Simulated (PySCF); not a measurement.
Calibrating a computed deprotonation enthalpy (ΔH)

These are calculated values, ωB97X-D3(BJ)/ma-def2-SVP in PySCF (grid level 2) at geometries from PBE0-D3(BJ)/ma-def2-SVP. The prefix ma- adds one diffuse s and one diffuse p function on all atoms but H. Thermal corrections: GFN2-xTB frequencies, unscaled, ideal gas at 298.15 K and 1 bar, quasi-RRHO entropy. These were taken at the GFN2-xTB minima.

| molecule | computed / kJ/mol | measured / kJ/mol |
| --- | --- | --- |
| 3-(trifluoromethyl)benzoic acid, `O=C(O)c1cccc(C(F)(F)F)c1` (C8H5F3O2) | 1395 | 1390 |
| 2,2,3,3,4,4,4-heptafluoro-1-butanol, `OCC(F)(F)C(F)(F)C(F)(F)F` (C4H3F7O) | 1493 | 1465 |
| 4-(trifluoromethyl)benzyl alcohol, `OCc1ccc(C(F)(F)F)cc1` (C8H7F3O) | 1511 | 1512 |
| 4-methylbenzotrifluoride, `Cc1ccc(C(F)(F)F)cc1` (C8H7F3) | 1547 | 1536 |
| 3-methylbenzotrifluoride, `Cc1cccc(C(F)(F)F)c1` (C8H7F3) | 1569 | ? |
| 1,4-bis(trifluoromethyl)benzene, `FC(F)(F)c1ccc(C(F)(F)F)cc1` (C8H4F6) | 1581 | 1570 |
| 3-fluoroanisole, `COc1cccc(F)c1` (C7H7FO) | 1595 | 1589 |

Fit a straight line to the complete rows and predict the measured value of 3-methylbenzotrifluoride, `Cc1cccc(C(F)(F)F)c1` (C8H7F3).

measured = -8.5 + 0.999·computed (6 points, rms 9 kJ/mol, correlation 0.991). At 1569 this gives 1559 kJ/mol; the measured value is 1544 kJ/mol, so the fit is off by 15.

Measured values: NIST Chemistry WebBook, evaluated or the median of agreeing entries.

2,2,3,3,4,4,4-heptafluoro-1-butanol, 3-methylbenzotrifluoride: the gap is larger than usual, and may come from another state, site, conformer or species, from the functional or basis, or from an outlying measurement.

(3-methylbenzotrifluoride) Structures, frequencies and single points took 37 min of wall time on 1 thread of Arm Neoverse V1 (shared host), launched as `OMP_NUM_THREADS=1 python redox_run.py task.json out`.
